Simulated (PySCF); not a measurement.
C2H7FSeSi, SMILES C[Si](C)(F)[SeH]. Atoms are numbered in the order given.

```xyz
12

C      1.8163    -0.2146    -1.4031
Si     0.4426    -0.6783    -0.2285
C     -0.6734    -2.0067    -0.9152
F      1.1146    -1.2371     1.1543
Se    -0.7490     1.1678     0.4637
H      1.4046     0.2200    -2.3284
H      2.4853     0.5296    -0.9450
H      2.4100    -1.1028    -1.6762
H     -1.4352    -2.2955    -0.1753
H     -1.1933    -1.6474    -1.8181
H     -0.0895    -2.9014    -1.1887
H     -1.2014     1.4502    -0.9139
```
Charge 0, spin multiplicity 1.

The structure is a stationary point at B3LYP-D3(BJ)/def2-SVP. The values are those of a single conformer.

All values below come from PBE/def2-TZVP (PySCF).

Atomic charges (e):

```json
[
 {"atom": "C1", "meta-Löwdin": "-0.62", "IAO": "-0.76", "Löwdin": "-0.44", "Mulliken": "-0.45"},
 {"atom": "Si2", "meta-Löwdin": "1.08", "IAO": "1.23", "Löwdin": "-0.10", "Mulliken": "0.51"},
 {"atom": "C3", "meta-Löwdin": "-0.62", "IAO": "-0.76", "Löwdin": "-0.44", "Mulliken": "-0.45"},
 {"atom": "F4", "meta-Löwdin": "-0.49", "IAO": "-0.52", "Löwdin": "0.01", "Mulliken": "-0.29"},
 {"atom": "Se5", "meta-Löwdin": "-0.26", "IAO": "-0.26", "Löwdin": "0.09", "Mulliken": "-0.26"},
 {"atom": "H6", "meta-Löwdin": "0.14", "IAO": "0.17", "Löwdin": "0.14", "Mulliken": "0.13"},
 {"atom": "H7", "meta-Löwdin": "0.14", "IAO": "0.17", "Löwdin": "0.14", "Mulliken": "0.15"},
 {"atom": "H8", "meta-Löwdin": "0.14", "IAO": "0.17", "Löwdin": "0.14", "Mulliken": "0.13"},
 {"atom": "H9", "meta-Löwdin": "0.14", "IAO": "0.17", "Löwdin": "0.14", "Mulliken": "0.15"},
 {"atom": "H10", "meta-Löwdin": "0.14", "IAO": "0.17", "Löwdin": "0.14", "Mulliken": "0.13"},
 {"atom": "H11", "meta-Löwdin": "0.14", "IAO": "0.17", "Löwdin": "0.14", "Mulliken": "0.13"},
 {"atom": "H12", "meta-Löwdin": "0.07", "IAO": "0.06", "Löwdin": "0.05", "Mulliken": "0.11"}
]
```

Task: Give the Mayer and Wiberg (Löwdin basis) orders of the bonds. (An estimate is asked for; the answer gives what the named calculation found.)

Result: 
```tsv
bond	Mayer	Wiberg
C1–Si2	0.98	1.20
Si2–C3	0.98	1.20
Si2–F4	1.12	1.66
Si2–Se5	1.12	1.49
C1–H6	0.93	0.89
C1–H7	0.95	0.89
C1–H8	0.94	0.89
C3–H9	0.95	0.89
C3–H10	0.93	0.89
C3–H11	0.94	0.89
Se5–H12	0.94	1.01
```
